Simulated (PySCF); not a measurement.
Precursor series Hf Cl-OCH3. Gas-phase values, no solvent. One relaxed conformer stands for each flexible species; it need not be the lowest.

The charge on the central atom (Mulliken) from two functionals at the same geometries (BP86-D3(BJ)/def2-SVP), both in PySCF: PBE-D3(BJ)/def2-TZVP and B3LYP-D3(BJ)/def2-TZVP. B3LYP has the VWN-RPA correlation part, as in Gaussian. 

```
species                                       PBE-D3(BJ)/def2-TZVP (e)  B3LYP-D3(BJ)/def2-TZVP (e)
--------------------------------------------  ------------------------  --------------------------
0 of 4 Cl replaced by OCH3 ([Hf(Cl)4])                            1.09                        1.22
1 of 4 Cl replaced by OCH3                                        1.16                        1.31
3 of 4 Cl replaced by OCH3 ([Hf(Cl)(OCH3)3])                      1.23                        1.44
```

Over these rows, drawn at random from the members with no instability flagged (it was tested for open shells, ions and some series alone), PBE minus B3LYP-D3(BJ): mean -0.16 e, from -0.21 e to -0.13 e.
